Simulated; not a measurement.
Relative stability

Two relaxed structures of CH2OSSi, singlet (PBE0-D4/def2-TZVP; forces vanish, vibrations not checked).

A:

```
6
angstrom
O 0.8230 -0.2671 -1.7479
S 1.1420 0.1427 -0.1579
C -0.2004 0.3321 0.5891
Si -1.6123 0.8550 1.4636
H 1.6711 -0.5089 -2.1447
H -1.8234 -0.5539 1.9977
```

B:

O1  (1.094, -0.263, -1.722)
S2  (1.113, 0.211, -0.336)
C3  (-0.271, 0.384, 0.388)
Si4  (-1.575, 0.662, 1.406)
H5  (-2.255, 1.970, 1.469)
H6  (-2.128, -0.394, 2.276)
(Å)

Computed with an electronic-structure code (basis: def2-TZVPP); correlated methods freeze the cores. B3LYP uses VWN-RPA correlation.

Problem. Which structure is lower at CCSD(T), and by how much? (To be estimated.)

Solution. By the calculation: B, by 10.2 kJ/mol (electronic energy, against the other). By their contacts, A is CH₂OSSi ([OH][S][C][SiH]) and B is CH₂OSSi ([O][S][C][SiH2]).

Problem. Do the other methods give the same order? (A judgement: the text doesn't fix the answer.)

Solution. The calculation gives: Not all: wB97M-V, HF give the other order.

```
   method  E(B) − E(A) (kJ/mol)
   PBE-D4                  -4.0
r2SCAN-D4                 -12.3
  PBE0-D4                  -2.0
 B3LYP-D4                  -2.6
  wB97M-V                   5.9
       HF                  16.2
      MP2                 -40.2
     CCSD                  -2.0
  CCSD(T)                 -10.2
```

T1 diagnostic: at most 0.027. The T1 diagnostic is large here, which may signal multireference character or strong orbital relaxation, so CCSD(T) is less sure. The restricted Hartree–Fock reference is unstable towards an unrestricted one at one or more of these structures.

Labels in which every atom is bracketed show which atoms are joined, not bond orders.

For scale, one of the runs: CCSD(T)/def2-TZVPP, 174 basis functions, launched by `dft run in.yaml --threads 2 --pin off --events-out ev --progress --plain --max-ram 4352MiB`. Hardware: 2 CPU threads of an Arm Neoverse V2, shared host. Wall time 32 s; peak host memory 1.4 GiB.
